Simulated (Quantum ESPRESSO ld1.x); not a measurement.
Question: Pu LXIII, configuration [Ar] 3d10 4s2 4p2. Calculated with ld1.x of Quantum ESPRESSO 7.5: scalar-relativistic Kohn-Sham, LDA (Slater exchange, Perdew-Wang correlation), spin-polarised, spherical densities, point nucleus; open shells are filled with parallel spins first. Some entries of the table are withheld. Estimate them.

orbital,occ.,eigenvalue (eV),<r> (bohr),<r^2> (bohr^2)
1s up,1,-126151,0.01321,0.0002458
1s down,1,-126147,0.01321,0.0002458
2s up,1,-26835.5,0.05535,0.003650
2s down,1,-26833.4,0.05535,0.003650
2p up,3,-22781.0,0.05188,0.003300
2p down,3,-22778.2,0.05188,0.003301
3s up,1,-9451.65,0.1408,0.02269
3s down,1,-9448.57,0.1408,0.02268
3p up,3,-8319.23,0.1446,0.02424
3p down,3,-8315.77,0.1446,0.02422
3d up,5,-7416.11,0.1309,0.01990
3d down,5,-7413.00,0.1308,0.01988
4s up,1,-4643.30,0.2780,0.08703
4s down,1,-4629.66,0.2779,0.08697
4p up,2,-4217.29,0.2906,0.09566
4p down,0,-4203.45,0.2905,0.09565
4d up,0,-3857.74,0.2860,0.09362
4d down,0,-3844.55,0.2859,0.09357
5s up,0,-2749.83,(1),0.2406
5s down,0,-2742.54,(2),0.2415

Answer: 
(1) 5s up <r> (bohr): 0.4635
(2) 5s down <r> (bohr): 0.4644

Run time: the run behind this needed 0.85 s (wall time) on one thread of Intel Xeon at 2.6 GHz. The host was shared with other jobs, which can slow a run.
